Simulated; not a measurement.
**Worked example: the step energy**

An elementary step of CH8FNSi, singlet (CH₅N ([CH3][NH2]) + SiH₃F ([F][SiH3]) → CH₇NSi ([CH3][NH][SiH3]) + HF; Si–F, H–N broken or loosened, Si–N, F–H formed or tightened). “Start” and “end” are the PBE0-D4/def2-TZVP structures reached by relaxing down either side of its saddle point, with the molecules still in contact.

Program: an electronic-structure code. Basis: def2-TZVPP and def2-QZVPP. Cores are frozen in the correlated methods.

Energies in eV:

| quantity | end | start |
| --- | --- | --- |
| Hartree–Fock, triple zeta (X = 3) | -13210.03719 | -13210.72433 |
| Hartree–Fock, quadruple zeta (X = 4) | -13210.54730 | -13211.24193 |
| MP2 correlation, X = 3 | -21.83597 | -21.71536 |
| MP2 correlation, X = 4 | -23.52810 | -23.39895 |
| CCSD(T) correlation, X = 3 | -23.73786 | -23.64457 |

Work out the step energy at the basis limit: extrapolate Hartree–Fock as E(X) = E∞ + A exp(−7.88 √X) and the MP2 correlation as E(X) = E∞ + B X^−2.97 (the exponents that Neese and Valeev fitted for def2-TZVPP and QZVPP), then add CCSD(T) − MP2 in triple zeta.

Each step is linear, so take the differences first (end − start): Hartree–Fock 0.68714 (X = 3) and 0.69463 (X = 4); MP2 correlation -0.12061 and -0.12915; CCSD(T) correlation -0.09329.
Two points give E∞ = E(4) + w [E(4) − E(3)], with w = 1/(exp(7.88 (2 − √3)) − 1) = 0.1377 for Hartree–Fock and w = 1/((4/3)^2.97 − 1) = 0.7407 for the correlation.
Hartree–Fock: 0.69463 + 0.1377 × 0.00749 = 0.6957 eV.
MP2 correlation: -0.12915 + 0.7407 × (-0.00854) = -0.1355 eV.
CCSD(T) − MP2: -0.09329 − (-0.12061) = 0.0273 eV.
Sum: 0.6957 + (-0.1355) + 0.0273 = 0.5875 eV, or 13.55 kcal/mol. Plain CCSD(T) in triple zeta gives 0.5938 eV, so the larger basis shifts the result by -0.0063 eV.

No T1 diagnostic of these runs exceeds 0.012.

The step is the kind of exchange with an N–H group that builds nitride films in atomic layer and chemical vapour deposition.

Labels in which every atom is bracketed show which atoms are joined, not bond orders.

For scale, one of the runs: CCSD(T)/def2-TZVPP, 247 basis functions, launched by `dft run in.yaml --threads 4 --pin off --events-out ev --progress --plain --max-ram 9574MiB`. Time: 99 s of wall clock on 4 CPU threads of an Arm Neoverse V2; the host was shared. Peak host memory: 5.2 GiB.
